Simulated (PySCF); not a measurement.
**Electron correlation in Xe⁺ (xenon, charge +1)**

[Kr] 4d10 5s2 5p4 6s1, high-spin 4P determinant (an excited configuration). Calculation: PySCF 2.14, in dyall-av2z (22s16p12d, 130 functions); the non-relativistic Hamiltonian (point nucleus). Frozen: [Kr] 4d10; 7 electrons correlated; the 62 highest virtual orbitals of each spin left out.

```
  level  correlation energy (mhartree)
   CCSD                        -102.47
    (T)                          -2.06
CCSD(T)                        -104.53
```

Diagnostics: T1 = 0.020, D1 = 0.0678, largest double amplitude 0.053.

A non-relativistic calculation at this Z misses sizeable relativistic shifts. The outer electron is Rydberg-like, and this basis confines it to a smaller radius and binds it less than a complete one would.

Cost of the coupled-cluster step: roughly 5 core-seconds, for 7 correlated electrons.

Iterations:

```
CC2 = 0
CCSD nocc = (np.int64(5), np.int64(2)), nmo = (45, 45)
frozen orbitals [[0, 1, 2, 3, 4, 5, 6, 7, 8, 9, 10, 11, 12, 13, 14, 15, 16, 17, 18, 19, 20, 21, 22, 68, 69, 70, 71, 72, 73, 74, 75, 76, 77, 78, 79, 80, 81, 82, 83, 84, 85, 86, 87, 88, 89, 90, 91, 92, 93, 94, 95, 96, 97, 98, 99, 100, 101, 102, 103, 104, 105, 106, 107, 108, 109, 110, 111, 112, 113, 114, 115, 116, 117, 118, 119, 120, 121, 122, 123, 124, 125, 126, 127, 128, 129], [0, 1, 2, 3, 4, 5, 6, 7, 8, 9, 10, 11, 12, 13, 14, 15, 16, 17, 18, 19, 20, 21, 22, 68, 69, 70, 71, 72, 73, 74, 75, 76, 77, 78, 79, 80, 81, 82, 83, 84, 85, 86, 87, 88, 89, 90, 91, 92, 93, 94, 95, 96, 97, 98, 99, 100, 101, 102, 103, 104, 105, 106, 107, 108, 109, 110, 111, 112, 113, 114, 115, 116, 117, 118, 119, 120, 121, 122, 123, 124, 125, 126, 127, 128, 129]]
max_cycle = 100
direct = 0
conv_tol = 1e-08
conv_tol_normt = 1e-06
diis_space = 8
diis_start_cycle = 0
Init t2, MP2 energy = -0.0869628254214964
Init E_corr(UCCSD) = -0.0869628254244663
cycle = 1  E_corr(UCCSD) = -0.0984309227060601  dE = -0.0114680973  norm(t1,t2) = 0.0420294
cycle = 2  E_corr(UCCSD) = -0.10092528461988  dE = -0.00249436191  norm(t1,t2) = 0.0177274
cycle = 3  E_corr(UCCSD) = -0.102344963140172  dE = -0.00141967852  norm(t1,t2) = 0.0113119
cycle = 4  E_corr(UCCSD) = -0.102374866293168  dE = -2.9903153e-05  norm(t1,t2) = 0.00716523
cycle = 5  E_corr(UCCSD) = -0.102476053234846  dE = -0.000101186942  norm(t1,t2) = 0.00231503
cycle = 6  E_corr(UCCSD) = -0.102466976557806  dE = 9.07667704e-06  norm(t1,t2) = 0.000333416
cycle = 7  E_corr(UCCSD) = -0.102469651117174  dE = -2.67455937e-06  norm(t1,t2) = 0.000122011
cycle = 8  E_corr(UCCSD) = -0.102469520801823  dE = 1.30315351e-07  norm(t1,t2) = 6.93501e-05
cycle = 9  E_corr(UCCSD) = -0.102470189209483  dE = -6.6840766e-07  norm(t1,t2) = 3.20004e-05
cycle = 10  E_corr(UCCSD) = -0.102470332210379  dE = -1.43000896e-07  norm(t1,t2) = 6.76681e-06
cycle = 11  E_corr(UCCSD) = -0.102470346386577  dE = -1.41761983e-08  norm(t1,t2) = 1.63878e-06
cycle = 12  E_corr(UCCSD) = -0.102470322754757  dE = 2.363182e-08  norm(t1,t2) = 3.93301e-07
cycle = 13  E_corr(UCCSD) = -0.102470322961382  dE = -2.06624287e-10  norm(t1,t2) = 2.7783e-07
UCCSD converged
E(UCCSD) = -7231.379604594242  E_corr = -0.1024703229613816
UCCSD(T) correction = -0.00205797133170569
```
